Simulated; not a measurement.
Program: an electronic-structure code.

The input (input.yaml):

```yaml
crystal:
  periodic: [false, false, false]
  atoms:
    - { symbol: W, position_ang: [0.0, 0.0, 0.0] }
    - { symbol: H, position_ang: [0.0, 0.0, 2.07] }
    - { symbol: H, position_ang: [1.72, 0.0, 0.0] }
    - { symbol: H, position_ang: [0.0, 1.72, 0.0] }
    - { symbol: F, position_ang: [-1.85, 0.0, 0.0] }
    - { symbol: H, position_ang: [0.0, -1.72, 0.0] }
    - { symbol: F, position_ang: [0.0, 0.0, -1.85] }
    - { symbol: P, position_ang: [1.8007, 1.8758, 0.864] }
    - { symbol: H, position_ang: [2.8278, 1.2389, 1.6094] }
    - { symbol: H, position_ang: [2.3703, 2.5373, -0.256] }
    - { symbol: H, position_ang: [0.15, 0.1, 0.0] }
basis:
  gaussian: { orbitals: def2-SVP }
hamiltonian:
  xc: pbe
  dispersion: d4
neb:
  order_check: false
  images: 7
  f_tol: 0.03
  max_iterations: 8
  final_atoms:
    - { symbol: W, position_ang: [0.0, 0.0, 0.0] }
    - { symbol: H, position_ang: [0.0, 0.0, 2.07] }
    - { symbol: H, position_ang: [1.72, 0.0, 0.0] }
    - { symbol: H, position_ang: [0.0, 1.72, 0.0] }
    - { symbol: F, position_ang: [-1.85, 0.0, 0.0] }
    - { symbol: H, position_ang: [0.0, -1.72, 0.0] }
    - { symbol: F, position_ang: [0.0, 0.0, -1.85] }
    - { symbol: P, position_ang: [1.8007, 1.8758, 0.864] }
    - { symbol: H, position_ang: [2.8278, 1.2389, 1.6094] }
    - { symbol: H, position_ang: [2.3703, 2.5373, -0.256] }
    - { symbol: H, position_ang: [0.7083, 0.7378, 2.0916] }
  initial_path: idpp
```

Run as:

```bash
$ dft run input.yaml --threads 2 --pin off --max-ram 3072MiB --backend cpu --events-out ev --progress --plain --runs-dir out
```

Task: What happens when this is run, and what is wrong with the input?

Result: The last atom was typed 0.18 Å from the first. The program accepted the input, but its numbers aren't properties of this system. The run was cut off at its time limit.

```
WARN: NEB end point (image 0): max|allowed force component| = 5.061e3 eV/Å (the criterion of neb.relax_end_points is 1.000e-2). That is over neb.f_tol: it is no minimum, so the barrier can be far off. Relax it first
WARN: NEB end point (image 8): max|allowed force component| = 2.787e0 eV/Å (the criterion of neb.relax_end_points is 1.000e-2). That is over neb.f_tol: it is no minimum, so the barrier can be far off. Relax it first
NEB iter   1: max|band force component| = 3.469e2 eV/Å  barrier→ = 0.0000 eV  barrier← = 840.0411 eV  Δτ_max = 0.2000 Å  (1398 SCF iters)
NEB iter   2: max|band force component| = 3.405e2 eV/Å  barrier→ = 0.0000 eV  barrier← = 840.0411 eV  Δτ_max = 0.1909 Å  (331 SCF iters)
NEB iter   3: max|band force component| = 1.041e2 eV/Å  barrier→ = 0.0000 eV  barrier← = 840.0411 eV  Δτ_max = 0.1727 Å  (320 SCF iters)
Error: SIGTERM received: run cancelled behind 635 evaluations of the mean field
```

Timing: the PBE-D4/def2-SVP path search behind this (11 atoms in its input) was stopped at its time limit after 90 s of wall time on 2 threads of Arm Neoverse V2, with a peak memory of 0.24 GiB. The host was shared, and the program was a development build.
